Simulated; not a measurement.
Correlation energies of CH4FOSb (`O[CH](F)[SbH2]`) by basis set

| atom | x (Å) | y (Å) | z (Å) |
| --- | --- | --- | --- |
| O1 | 1.295 | 0.380 | 0.494 |
| C2 | 0.523 | -0.647 | 0.035 |
| F3 | 0.275 | -1.561 | 1.052 |
| Sb4 | -1.467 | -0.097 | -0.760 |
| H5 | 0.761 | 0.963 | 1.044 |
| H6 | 1.107 | -1.169 | -0.727 |
| H7 | -1.689 | 0.965 | 0.567 |
| H8 | -0.805 | 1.166 | -1.705 |

Total charge 0; spin multiplicity 1. Correlated methods include outer-core shells of Sb, which these sets cover unevenly. Sb takes the def2 core potential. All single points use the PBE0-D4/def2-TZVP geometry. It is one conformer, not always the lowest. Frozen core, restricted reference.

```
     basis     HF (Eh)  MP2 corr.  CCSD corr.       (T)  CCSD(T) total
  def2-SVP  -453.53570          ?           ?  -0.01662              ?
def2-TZVPP           ?   -1.01679           ?  -0.03462              ?
def2-QZVPP  -453.82472   -1.31125           –         –              –
```

Task: Fill in the withheld values. (Estimate.)

Result: Computed: def2-SVP MP2 corr.: -0.63174; def2-SVP CCSD corr.: -0.66803; def2-SVP CCSD(T) total: -454.22035; def2-TZVPP HF (Eh): -453.81316; def2-TZVPP CCSD corr.: -1.02802; def2-TZVPP CCSD(T) total: -454.87580.

Wall times of runs on this molecule (8 atoms): PBE0-D4/def2-SVP single point, 0.95 s; PBE0-D4/def2-TZVPP single point, 1.9 s; PBE0-D4/def2-QZVPP single point, 4.6 s; MP2/def2-QZVPP single point, 12 s; PBE0-D4/def2-TZVP vibrational analysis, 80 s; CCSD(T)/def2-TZVPP single point, 94 s. They ran on 4 threads (processor not recorded). The program was a development build.
